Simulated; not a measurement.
Species: the radon ion Rn+. Configuration: [Xe] 4f14 5d9 6s2 6p5 6d1 (not the ground configuration). Method: Dirac Kohn-Sham, LDA (Slater exchange, Perdew-Wang correlation), spin-unpolarised, spherical densities, point nucleus; open shells are shared between the two j in proportion to 2j + 1; computed with a radial shooting solver on a logarithmic mesh with Libxc functionals.

Spin-orbit splittings of the eigenvalues, e(l+1/2) - e(l-1/2), with zeta = 2 splitting/(2l+1) and mean radii in bohr:

shell  occ.  splitting (eV)  zeta (eV)  <r> j=l-1/2  <r> j=l+1/2
2p        6            2749       1833      0.05104      0.06047
3p        6           621.7      414.4       0.1533       0.1704
3d       10           130.2      52.08       0.1475       0.1527
4p        6           156.6      104.4       0.3564       0.3918
4d       10           29.16      11.67       0.3925       0.4035
4f       14           7.054      2.015       0.4041       0.4099
5p        6           33.36      22.24       0.8074       0.8902
5d        9           4.623      1.849        1.040        1.073
5f        0         0.04586    0.01310        5.867        6.197
6p        5           4.695      3.130        2.039        2.298
6d        1          0.2667     0.1067        3.765        3.908

The calculation behind this took 0.22 s of wall time on one thread (processor not recorded).
